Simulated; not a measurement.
`C[C@@H]1CCC[C@@H](C)C1` → `CC1CCCCC1` + `[CH2]` (triplet)  (formal loss of a carbene)

Gas-phase electronic energies from the program, PBE0-D4/def2-TZVP geometries. CCSD(T)/CBS adds triple-zeta CCSD(T) − MP2 to the extrapolated MP2 energy (def2 sets, frozen cores). This one scheme is used for every species. DFT in def2-TZVPP. Triplets are unrestricted, without spin–orbit coupling.

Question: Is it downhill or uphill in electronic energy at CCSD(T)/CBS, and by how much? (An estimate is asked.)

Answer: The calculation gave: Uphill: ΔE = +104.5 kcal/mol.

Question: What do these levels give: r2SCAN-D4, ωB97X-V, ωB97M-V, B2PLYP, CCSD(T)/def2-TZVPP, MP2/CBS(def2)? (Best estimate.)

Answer: the program gave: r2SCAN-D4 98.3, ωB97X-V 106.6, ωB97M-V 104.8, B2PLYP 100.9, CCSD(T)/def2-TZVPP 102.0, MP2/CBS(def2) 108.0 kcal/mol.

Largest T1 diagnostic among the species: 0.011.

From PBE to PBE0 (25 % exact exchange), in def2-TZVPP and without D4, ΔE moves by −1.6 kcal/mol. In def2-TZVPP, CCSD(T) changes the Hartree–Fock value by +35.0 kcal/mol (the triples alone add +3.0 kcal/mol) and MP2 changes it by +38.5 kcal/mol. The D4 term adds +3.8 kcal/mol with B3LYP and +2.2 kcal/mol with PBE0; it sums over pairs of atoms, weighted by their polarisabilities, and B3LYP, whose exchange is more repulsive, gets the larger term.

B3LYP here is the variant with VWN-RPA as its local correlation; programs differ in this.

Wall times of runs on species here (3 to 24 atoms): PBE0-D4/def2-TZVP vibrational analysis, 1.9 s on 2 threads; CCSD(T)/def2-TZVPP single point (3 runs), 1 to 26 s each on 2 to 4 threads, plus one NVIDIA H100 GPU for 2 of the runs. The processor was AMD EPYC 7R13. The hosts and some GPUs were shared with other jobs. The program was a development build.
